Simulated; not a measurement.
Co4+, 23 electrons, occupied as [Ar] 3d5. Method: scalar-relativistic Kohn-Sham, PBE, spin-polarised, spherical densities, finite nucleus; open shells are filled with parallel spins first; Fermi nuclear charge, rms radius 3.7875 fm; computed with a radial shooting solver on a logarithmic mesh with Libxc functionals.

Local quantities along the radius. ELF = 1/(1 + alpha^2) is the electron localisation function; alpha = (tau - tau_W)/tau_unif compares the Pauli kinetic energy density with that of the uniform gas (summed over spins). tau is taken from the large components.

```
   r/bohr * ELF (the largest magnitude, 1, reaches the edge; | marks zero)
 0.003556 |                                                      *
 0.004593 |                                                      *
 0.005934 |                                                      *
 0.007726 |                                                      *
 0.009981 |                                                      *
  0.01289 |                                                      *
  0.01665 |                                                      *
  0.02169 |                                                      *
  0.02801 |                                                     *
  0.03618 |                                                    *
  0.04712 |                                               *
  0.06086 |                               *
  0.07862 |                *
   0.1016 |                *
   0.1322 |                               *
   0.1708 |                                          *
   0.2207 |                                            *
   0.2873 |                              *
   0.3712 |          *
   0.4794 |                  *
   0.6193 |                                       *
   0.8064 |                                           *
    1.042 |                                      *
    1.346 |                      *
    1.752 |     *
    2.263 |*
    2.924 *
    3.777 *
```

On this mesh the ELF has minima near r = 0.089, 0.37 bohr, which separate the shells, and maxima near 0.19 (0.82), 0.81 (0.81).

Time and hardware: the run behind this took 0.14 s of wall time on one thread of Arm Neoverse V2. The host was shared, so the time is rough.
